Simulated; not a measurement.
The numbers below are computed, except where a source is named.
Ionisation ladder of polonium, from Po66+ to Po83+. Each ion is in the ground configuration listed by NIST, and IE = E(next ion) - E(this ion), with E = 0 for the bare nucleus. Code: a radial shooting solver on a logarithmic mesh with Libxc functionals. Model: scalar-relativistic Kohn-Sham, BLYP, spin-polarised, spherical densities, finite nucleus; open shells are filled with parallel spins first (spin-orbit coupling, left out, can overturn this in heavy ions); Fermi nuclear charge, rms radius 5.5628 fm.

[
 {"species": "Po66+", "configuration": "[Ar]", "E (hartree)": "-17240.4813", "IE, Delta-SCF (eV)": "7993.2", "-e(HOMO) (eV)": "7927.5", "HOMO": "3p", "<r> HOMO (bohr)": "0.158", "IE, NIST (eV)": "7810", "kind": "theory", "error (eV)": "+183.2"},
 {"species": "Po67+", "configuration": "[Ne] 3s2 3p5", "E (hartree)": "-16946.7369", "IE, Delta-SCF (eV)": "8134.2", "-e(HOMO) (eV)": "8068.9", "HOMO": "3p down", "<r> HOMO (bohr)": "0.158", "IE, NIST (eV)": "7950", "kind": "theory", "error (eV)": "+184.2"},
 {"species": "Po68+", "configuration": "[Ne] 3s2 3p4", "E (hartree)": "-16647.8095", "IE, Delta-SCF (eV)": "8273.2", "-e(HOMO) (eV)": "8208.9", "HOMO": "3p down", "<r> HOMO (bohr)": "0.157", "IE, NIST (eV)": "8100", "kind": "theory", "error (eV)": "+173.2"},
 {"species": "Po69+", "configuration": "[Ne] 3s2 3p3", "E (hartree)": "-16343.7747", "IE, Delta-SCF (eV)": "8456.3", "-e(HOMO) (eV)": "8388.3", "HOMO": "3p up", "<r> HOMO (bohr)": "0.156", "IE, NIST (eV)": "8240", "kind": "theory", "error (eV)": "+216.3"},
 {"species": "Po70+", "configuration": "[Ne] 3s2 3p2", "E (hartree)": "-16033.0110", "IE, Delta-SCF (eV)": "8600.6", "-e(HOMO) (eV)": "8532.9", "HOMO": "3p up", "<r> HOMO (bohr)": "0.156", "IE, NIST (eV)": "9050", "kind": "theory", "error (eV)": "-449.4"},
 {"species": "Po71+", "configuration": "[Ne] 3s2 3p1", "E (hartree)": "-15716.9449", "IE, Delta-SCF (eV)": "8742.4", "-e(HOMO) (eV)": "8676.1", "HOMO": "3p up", "<r> HOMO (bohr)": "0.155", "IE, NIST (eV)": "9220", "kind": "theory", "error (eV)": "-477.6"},
 {"species": "Po72+", "configuration": "[Ne] 3s2", "E (hartree)": "-15395.6674", "IE, Delta-SCF (eV)": "9582.2", "-e(HOMO) (eV)": "9521.3", "HOMO": "3s", "<r> HOMO (bohr)": "0.155", "IE, NIST (eV)": "9550", "kind": "theory", "error (eV)": "+32.2"},
 {"species": "Po73+", "configuration": "[Ne] 3s1", "E (hartree)": "-15043.5289", "IE, Delta-SCF (eV)": "9740.5", "-e(HOMO) (eV)": "9678.0", "HOMO": "3s up", "<r> HOMO (bohr)": "0.155", "IE, NIST (eV)": "9710", "kind": "theory", "error (eV)": "+30.5"},
 {"species": "Po74+", "configuration": "[Ne]", "E (hartree)": "-14685.5729", "IE, Delta-SCF (eV)": "21379", "-e(HOMO) (eV)": "21197", "HOMO": "2p", "<r> HOMO (bohr)": "0.0586", "IE, NIST (eV)": "20670", "kind": "theory", "error (eV)": "+709.1"},
 {"species": "Po75+", "configuration": "[He] 2s2 2p5", "E (hartree)": "-13899.9066", "IE, Delta-SCF (eV)": "21763", "-e(HOMO) (eV)": "21583", "HOMO": "2p down", "<r> HOMO (bohr)": "0.0583", "IE, NIST (eV)": "21050", "kind": "theory", "error (eV)": "+713.3"},
 {"species": "Po76+", "configuration": "[He] 2s2 2p4", "E (hartree)": "-13100.1211", "IE, Delta-SCF (eV)": "22140", "-e(HOMO) (eV)": "21964", "HOMO": "2p down", "<r> HOMO (bohr)": "0.0580", "IE, NIST (eV)": "21470", "kind": "theory", "error (eV)": "+670.5"},
 {"species": "Po77+", "configuration": "[He] 2s2 2p3", "E (hartree)": "-12286.4728", "IE, Delta-SCF (eV)": "22649", "-e(HOMO) (eV)": "22460", "HOMO": "2p up", "<r> HOMO (bohr)": "0.0576", "IE, NIST (eV)": "21860", "kind": "theory", "error (eV)": "+789.4"},
 {"species": "Po78+", "configuration": "[He] 2s2 2p2", "E (hartree)": "-11454.1223", "IE, Delta-SCF (eV)": "23044", "-e(HOMO) (eV)": "22856", "HOMO": "2p up", "<r> HOMO (bohr)": "0.0573", "IE, NIST (eV)": "24860", "kind": "theory", "error (eV)": "-1815.9"},
 {"species": "Po79+", "configuration": "[He] 2s2 2p1", "E (hartree)": "-10607.2655", "IE, Delta-SCF (eV)": "23431", "-e(HOMO) (eV)": "23247", "HOMO": "2p up", "<r> HOMO (bohr)": "0.0570", "IE, NIST (eV)": "25360", "kind": "theory", "error (eV)": "-1928.8"},
 {"species": "Po80+", "configuration": "[He] 2s2", "E (hartree)": "-9746.1832", "IE, Delta-SCF (eV)": "26063", "-e(HOMO) (eV)": "25916", "HOMO": "2s", "<r> HOMO (bohr)": "0.0630", "IE, NIST (eV)": "25990", "kind": "theory", "error (eV)": "+72.9"},
 {"species": "Po81+", "configuration": "[He] 2s1", "E (hartree)": "-8788.3908", "IE, Delta-SCF (eV)": "26461", "-e(HOMO) (eV)": "26309", "HOMO": "2s up", "<r> HOMO (bohr)": "0.0627", "IE, NIST (eV)": "26390.4", "kind": "theory", "error (eV)": "+70.1"},
 {"species": "Po82+", "configuration": "[He]", "E (hartree)": "-7815.9844", "IE, Delta-SCF (eV)": "105500", "-e(HOMO) (eV)": "104885", "HOMO": "1s", "<r> HOMO (bohr)": "0.0155", "IE, NIST (eV)": "105064.3", "kind": "theory", "error (eV)": "+435.6"},
 {"species": "Po83+", "configuration": "1s1", "E (hartree)": "-3938.9358", "IE, Delta-SCF (eV)": "107184", "-e(HOMO) (eV)": "106564", "HOMO": "1s up", "<r> HOMO (bohr)": "0.0154", "IE, NIST (eV)": "106983.4", "kind": "theory", "error (eV)": "+200.5"}
]

Reference values: NIST Atomic Spectra Database (exp. = measured, semi-emp. = semi-empirical, theory = theoretical value adopted there). The ionisation energy per charge of the ion left behind rises most, in proportion, at Po82+ ([He]), from 322.69 to 1271.1 eV. Open shells are spherical and high-spin; term and fine-structure splittings are not resolved. Spin-orbit splitting is averaged out at the scalar-relativistic level.

Timing: 18 timed runs behind this took 0.04 to 0.13 s of wall time each (median 0.08 s), on one thread (processor not recorded).
